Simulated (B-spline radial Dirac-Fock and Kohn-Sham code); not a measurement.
# Elastic scattering of 2.91 keV electrons by neutral neptunium

The computed values come from an atomic code on a B-spline grid: relativistic (Dirac) partial waves in the static field of the Dirac-Fock atom with Furness-McCarthy exchange, without polarisation or absorption potentials.

Input file task.json (cfg lists n, l and occupation; rrms is the nuclear radius in fm):

```json
{"items": [{
  "Z": 93,
  "q": 0,
  "cfg": [[1, 0, 2], [2, 0, 2], [2, 1, 6], [3, 0, 2], [3, 1, 6], [3, 2, 10], [4, 0, 2], [4, 1, 6], [4, 2, 10], [4, 3, 14], [5, 0, 2], [5, 1, 6], [5, 2, 10], [5, 3, 4], [6, 0, 2], [6, 1, 6], [6, 2, 1], [7, 0, 2]],
  "A": 237,
  "rrms": 5.7436,
  "do": "elastic",
  "energies": [[2910.0, 0]],
  "theta": [5, 10, 15, 20, 25, 30, 35, 40, 45, 50, 55, 60, 65, 70, 75, 80, 85, 90, 95, 100, 105, 110, 115, 120, 125, 130, 135, 140, 145, 150, 155, 160, 165, 170, 175]
}]}
```

Launch: `python xray2_run.py task.json out`

```
θ (°)  dσ/dΩ (Å²/sr)  Sherman function
    5           19.7             0.000
   10           3.00             0.002
   15          0.928             0.005
   20          0.415             0.002
   25          0.225            -0.011
   30          0.136            -0.029
   35         0.0891            -0.038
   40         0.0633            -0.023
   45         0.0480             0.016
   50         0.0376             0.068
   55         0.0296             0.113
   60         0.0231             0.134
   65         0.0178             0.114
   70         0.0136             0.036
   75         0.0108            -0.098
   80        0.00958            -0.233
   85        0.00983            -0.283
   90         0.0113            -0.233
   95         0.0133            -0.139
  100         0.0151            -0.042
  105         0.0160             0.045
  110         0.0153             0.125
  115         0.0129             0.209
  120        0.00914             0.315
  125        0.00505             0.474
  130        0.00201             0.644
  135        0.00163            -0.155
  140        0.00534            -0.377
  145         0.0140            -0.265
  150         0.0278            -0.183
  155         0.0456            -0.129
  160         0.0656            -0.091
  165         0.0853            -0.062
  170          0.102            -0.039
  175          0.113            -0.019
```

The total elastic cross section is 2.50 Å², the first transport cross section 0.274 Å² and the second, weighted with (3/2) sin²θ, 0.287 Å². The mean deflection is ⟨1 − cos θ⟩ = 0.109, and 4.6 % of the collisions scatter beyond 90°.

On this grid of angles the cross section has minima near 80°, 135°.
